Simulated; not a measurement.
Reactions of CH$_{7}$Al$_{2}$N, SMILES `[CH3][Al]([NH2])[AlH2]`.

Program: an electronic-structure code. Geometries: PBE0-D4/def2-TZVP. ΔE: electronic, gas phase. CCSD(T)/CBS adds triple-zeta CCSD(T) − MP2 to the extrapolated MP2 energy (def2 sets, frozen cores). This one scheme is used for every species. Double bonds are as drawn, so ΔE can hold a change between cis and trans. Functionals use def2-TZVPP. B3LYP here is the variant with VWN-RPA as its local correlation; programs differ in this. For Se outer-core shells are correlated without core-valence functions, which leaves a few kJ/mol of doubt a bond. Scalar relativity is left out up to krypton. Each species was taken in one conformer, which may not be the lowest.

```
                                                                                                  reaction  PBE0-D4 (eV)  B2PLYP (eV)  CCSD/CBS(def2) (eV)  B3LYP-D4 (eV)  CCSD(T)/CBS(def2) (eV)
       `[CH3][Al]([NH2])[AlH2]` + `C[Si](N)(O)[SiH3]` → `N[Si](O)([AlH2])[SiH3]` + `[CH3][Al]([CH3])[NH2]`          0.17         0.16                 0.20           0.13                    0.19
                                       `[CH3][Al]([NH2])[AlH2]` + BH₃ → `[BH2][Al]([CH3])[NH2]` + `[AlH3]`          0.37         0.33                 0.33           0.32                    0.34
                 `[CH3][Al]([NH2])[AlH2]` + `C/N=C/[SeH]` → `[AlH2]/[N]=C\[SeH]` + `[CH3][Al]([CH3])[NH2]`         -1.53        -1.72                -1.62          -1.72                   -1.63
`[CH3][Al]([NH2])[AlH2]` + `O[SiH]([SiH3])O[SiH3]` → `[CH3][Al]([NH2])[OH]` + `[AlH2][SiH]([SiH3])O[SiH3]`         -0.31        -0.33                -0.31          -0.35                   -0.31
                              `[CH3][Al]([NH2])[AlH2]` + `O[SiH](F)S` → `CO[SiH](F)S` + `[NH2][AlH][AlH2]`          1.06         1.03                 1.06           0.99                    1.07
```

Largest T1 diagnostic: 0.013, for `[AlH2]/[N]=C\[SeH]`.

Wall times of runs on species here (4 to 14 atoms): PBE0-D4/def2-TZVPP single point (15 runs), 0.35 to 10 s each on 2 to 4 threads, plus one NVIDIA H100 GPU for one of the runs; PBE0-D4/def2-TZVP vibrational analysis (12 runs), 3.5 s to 3 min each on 2 to 4 threads, plus one NVIDIA H100 GPU for one of the runs. They ran on various AMD EPYC, Arm Neoverse and Intel Xeon processors (where recorded). Some hosts and some GPUs were shared with other jobs. The program was a development build.
